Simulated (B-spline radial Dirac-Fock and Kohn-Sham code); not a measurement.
# X-ray scattering factor of Ar¹⁵⁺

System: argon as Ar¹⁵⁺, [He] 2s1.

Level of theory: Dirac-Fock orbitals of the configuration average with a finite nucleus; an atomic code on a B-spline grid. f₀ is the Fourier transform of the spherical electron density, S the Waller-Hartree incoherent function, and s = sin θ/λ.

```
s (Å⁻¹)     f₀      S
      0  3.000  0.000
   0.06  2.996  0.009
   0.07  2.994  0.012
   0.09  2.990  0.020
    0.1  2.988  0.024
   0.12  2.982  0.035
   0.15  2.973  0.054
   0.17  2.965  0.069
   0.21  2.947  0.104
   0.25  2.925  0.145
   0.29  2.900  0.192
   0.35  2.857  0.269
   0.41  2.808  0.354
   0.49  2.735  0.475
   0.58  2.645  0.613
   0.69  2.527  0.777
   0.81  2.395  0.938
   0.97  2.223  1.117
   1.15  2.047  1.275
   1.36  1.873  1.419
   1.61  1.709  1.566
   1.91  1.559  1.733
   2.27  1.417  1.930
```

f₀ starts at the number of electrons, 3, and has fallen to half at s ≈ 2.06 Å⁻¹. The sum of ⟨r²⟩ over the electrons is 0.1674 bohr².

Values without a named source are computed, but for edge energies of neutral atoms, which are taken from tables.
